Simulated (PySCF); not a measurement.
CH$_{4}$F$_{2}$OSn, singlet, at a GFN2-xTB geometry (such geometries of metal compounds can be far from the true shape) (core potentials on Sn).

PySCF was given this input:
```python
from pyscf import gto, scf, dft

mol = gto.M(
    atom='''
C    -2.10260466   -0.63348137   -0.01693539
Sn   -0.03105665   -0.03330528   -0.01132416
O     1.31181196   -1.23367567   -0.72059899
F     0.30505315    1.64016827   -0.97684497
F     0.66091734    0.40402668    1.77105832
H    -2.40395216   -0.75365054    1.01789993
H    -2.66311381    0.15558279   -0.50645376
H    -2.16181490   -1.56737300   -0.56384233
H     2.20911099   -0.89675621   -0.66291162
''',
    basis='def2-svpd',
    ecp={'Sn': 'def2-svpd'},
    verbose=4,
    max_memory=1800,
)

mf = dft.RKS(mol)
mf.xc = 'b3lyp'
mf = mf.density_fit(auxbasis='def2-universal-jkfit')
mf.kernel()
```

Task: What does this run give for the Mulliken (on the basis functions themselves) charges in atom order, total energy, HOMO energy, dipole moment?

Result: 
```
Quantity                                                                                                                                             Value
------------------------------------------------------------------  --------------------------------------------------------------------------------------
Mulliken (on the basis functions themselves) charges in atom order  C1 0.33, Sn2 1.98, O3 -0.82, F4 -0.70, F5 -0.70, H6 -0.08, H7 -0.08, H8 -0.08, H9 0.16
total energy                                                                                                                                  -529.6547 Eh
HOMO energy                                                                                                                                       -9.25 eV
dipole moment                                                                                                                                       3.82 D
```

The positive carbon and negative hydrogens of the methyl group are an artefact of Mulliken charges in a basis with diffuse functions: carbon is more electronegative than both tin and hydrogen.

Task: Roughly what does it cost on one core?

Result: about 21 core-seconds (a rough figure).
